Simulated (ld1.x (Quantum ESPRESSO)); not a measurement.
Am (Z = 95): one change to a TM potential, before and after

ld1.x (Quantum ESPRESSO) 7.5 input, shortened:

```
&input
   title='Am', zed=95., rel=2, dft='REVPBE', iswitch=3,
   config='[Rn] 5f7 6d0 7s1.75 7p0.25', rel_dist='average'
 /
 &inputp
   pseudotype=2, tm=.true., lloc=0,
   nlcc=.false.
 /
4
7P  2  1   0.25   0.00  3.40  3.40  0.0
6D  3  2   0.00   0.00  4.20  4.20  0.0
5F  4  3   7.00   0.00  1.35  1.35  0.0
7S  1  0   1.75   0.00  2.60  2.60  0.0
 &test
   configts(1)='5f7 6d0 7s1.75 7p0.25'
 /
```

Open shells are filled in proportion to 2j + 1 (rel_dist='average').

Change: all radii scaled by about 0.87 (s 2.26, p 2.96, d 3.66, f 1.18 bohr).

Cutoffs: the cutoffs (Ry, on a coarse ladder) from which the occupation-weighted sum of valence levels, in a spherical-Bessel basis at the reference potential, stays within 10 and 1 mRy of its value at 400 Ry; they do not see the model core or the augmentation charge, which bear on the density cutoff. Errors are all-electron minus pseudo energies relative to the spin-unpolarised reference configuration.

Task: How do hardness, ghosts and transferability respond?

Result: The potential gets harder (140 Ry and 160 Ry → 160 Ry and 180 Ry); the bound ghosts move from p to p, s; the number of tests that count goes from 7 to 5; of the 5 tests that both files solve, the error grows in 3 and shrinks in 1 by more than 15 % and 0.3 meV (median size 21.7 → 10.1 meV). A smaller radius makes the pseudo-wave follow the all-electron one further in, where it bends more sharply, so more plane waves are needed.

```tsv
quantity	base	changed
cutoff, loose	140 Ry	160 Ry
cutoff, tight	160 Ry	180 Ry
loose cutoff by channel (10 mRy a level)	p 8 Ry, f 110 Ry, s 8 Ry	p 25 Ry, f 140 Ry, s 12 Ry
bound ghosts	p3/2	p1/2, p3/2, s (extra level of the local part)
tests counted (converged, no solver errors)	7 of 7	5 of 7
error for 5f7 6d0 7s2 7p0, meV [ΔE -0.72 eV]	+1.2	+1.6
error for 5f7 6d0 7s1 7p0, meV [ΔE 5.60 eV]	+23	+36
error for 5f7 6d0 7s0 7p0, meV [ΔE 17.35 eV]	+286	+276
error for 5f7 6d0 7s1.5 7p0, meV [ΔE 1.80 eV]	+2.0	+3.5
error for 5f7 6d1 7s1 7p0, meV [ΔE 1.97 eV]	+22	+10
```

Changed file: Tests not counted: 5f6 6d1 7s2 7p0 (solver errors, printed error -26.9 eV); 5f6 6d1 7s1 7p0 (solver errors, printed error -3.6 eV). A true bound ghost makes a file unfit for plane-wave use even where its test errors are small: the radial tests pick states by their node count and pass the ghost by. Where a test does run into it, the solver fails or the error is huge.

Of two timed runs behind this, the shorter took 3.2 s of wall time and the longer 3.5 s, on one thread (processor not recorded).
